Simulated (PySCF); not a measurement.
Species: 1-chloro-4-fluorobenzene, C6H4ClF.
Numbering: `[F:1][c:2]1[cH:3][cH:4][c:5]([Cl:6])[cH:7][cH:8]1` (hydrogens: H9 on C3; H10 on C4; H11 on C7; H12 on C8)

The closed-shell SCF was solved with PySCF and density fitting under several settings on one GFN2-xTB geometry (grid level 2 and gas phase unless stated).

| settings | basis functions | SCF cycles | E (Eh) | HOMO (eV) | LUMO (eV) | dipole (D) |
| --- | --- | --- | --- | --- | --- | --- |
| CAM-B3LYP/def2-SVPD | 202 | 13 | -790.5789 | -8.42 | 0.14 | 0.10 |
| HSE06/pcSseg-1 | 163 | 14 | -790.5563 | -6.80 | -1.27 | 0.17 |

Task: Estimate the rows for these settings: (1) PBE0/pcSseg-0, energy threshold 1e-06 Eh; (2) PBE0/pcSseg-1, energy threshold 1e-07 Eh.

Result: 
```
                                settings  basis functions  SCF cycles     E (Eh)  HOMO (eV)  LUMO (eV)  dipole (D)
PBE0/pcSseg-0, energy threshold 1e-06 Eh               84           7  -789.2978      -7.34      -0.87        0.21
PBE0/pcSseg-1, energy threshold 1e-07 Eh              163           8  -790.5086      -7.19      -0.89        0.18
```

Task: Over all rows, what range does the HOMO–LUMO gap span?

Result: From 5.53 eV (HSE06/pcSseg-1) to 8.56 eV (CAM-B3LYP/def2-SVPD). The functional of the narrowest has 25 % exact exchange at short range alone, that of the widest range-separated exact exchange.

Task: Compare two rows with the functional PBE0: PBE0/pcSseg-1, energy threshold 1e-07 Eh and PBE0/pcSseg-0, energy threshold 1e-06 Eh. Which energy is lower, and by how much?

Result: PBE0/pcSseg-1, energy threshold 1e-07 Eh (163 functions) lies 1.2108 Eh or 760 kcal/mol below PBE0/pcSseg-0, energy threshold 1e-06 Eh (84 functions).

Cycle counts include a coarse-grid stage where the run had one.

Timing: 4 timed runs behind this (inputs of 12 atoms) took 8.1 to 38 s of wall time each, on one thread of Arm Neoverse V1 or Intel Xeon Platinum 8488C. Of these: PBE0/pcSseg-1 NMR shielding, 17 s; HSE06/pcSseg-1 NMR shielding, 33 s; TDDFT CAM-B3LYP/def2-SVPD, 38 s. The times give a sense of scale, and aren't a controlled comparison. The hosts were shared with other jobs.
